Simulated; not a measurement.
Relaxed structures of CH₅BOSi, closed shell (PBE0-D4/def2-TZVP; forces vanish, vibrations not checked; lower isomers may exist, and structures with a doubtful reference or unclear bonds are left out; Å). Program: an electronic-structure code. Basis: def2-TZVPP. Cores are frozen in the correlated methods.

Question: Rank them by CCSD(T) energy, lowest first, and give each one's height above the lowest. Links in brackets join atoms within 1.22 times the sum of their covalent radii (1.1 for two metals). (An estimate is asked for; the value comes from the calculation.)
A.
a complex of CH₄Si ([CH2][SiH2]) + BHO ([BH][O])
```
9
angstrom
B 1.0951 1.2124 -0.1862
O 1.3166 1.0655 0.9889
C -0.9373 -1.3057 -0.8340
Si -0.4740 -1.3073 0.8023
H -0.3753 -1.8371 -1.5936
H 0.9482 1.4469 -1.3252
H -1.8187 -0.7798 -1.1829
H -1.2561 -0.6153 1.8454
H 0.7046 -2.0508 1.2888
```
B.
CH₅BOSi ([BH2][CH][O][SiH2])
```
9
angstrom
B -0.5554 -1.5005 1.0336
O 0.2722 0.5767 0.0359
C -0.1816 -0.6388 -0.1451
Si 1.0434 1.7777 -0.7861
H 0.6520 3.0124 -0.0632
H 0.5934 1.7620 -2.2096
H -0.2636 -0.9363 -1.1932
H -0.3633 -1.1012 2.1437
H -1.0519 -2.5692 0.8319
```
C.
CH₅BOSi ([BH2][O][CH][SiH2])
```
9
angstrom
B 0.6139 1.7595 -0.7596
O 0.2661 0.8618 0.1875
C -0.1259 -0.4126 -0.1106
Si -0.5776 -1.5887 1.0599
H 0.9385 2.8418 -0.3740
H 0.5837 1.4429 -1.9174
H -0.1372 -0.6534 -1.1738
H -0.5843 -1.3291 2.5115
H -0.9773 -2.9221 0.5766
```
D.
CH₅BOSi ([OH2][B]1[CH][SiH2]1)
```
9
angstrom
B -0.0621 0.3383 -0.1823
O 0.0546 1.7881 -0.7010
C 0.3966 -0.9074 -0.6243
Si -0.5383 -1.0571 0.9720
H 0.0693 2.4322 0.0199
H 0.8292 1.9004 -1.2740
H 0.9146 -1.5292 -1.3391
H 0.1624 -1.3988 2.2474
H -1.8813 -1.7087 1.0315
```

Answer: The calculation gives: A (0.00 kcal/mol), C (15.19 kcal/mol), B (40.69 kcal/mol), D (46.05 kcal/mol). Heights count from the lowest.

The T1 diagnostic stays at or below 0.025. The restricted Hartree–Fock reference is unstable towards an unrestricted one at one or more of these structures. The program raised a doubt about the electronic state. A large double-excitation amplitude points to some diradical character; no triplet was computed.

For scale, one of the runs: CCSD(T)/def2-TZVPP, 205 basis functions, launched by `dft run in.yaml --threads 2 --pin off --events-out ev --progress --plain --max-ram 4352MiB`. The run took 77 s on 2 CPU threads of an Arm Neoverse V1 (shared host), with 2.6 GiB of host memory at its peak.
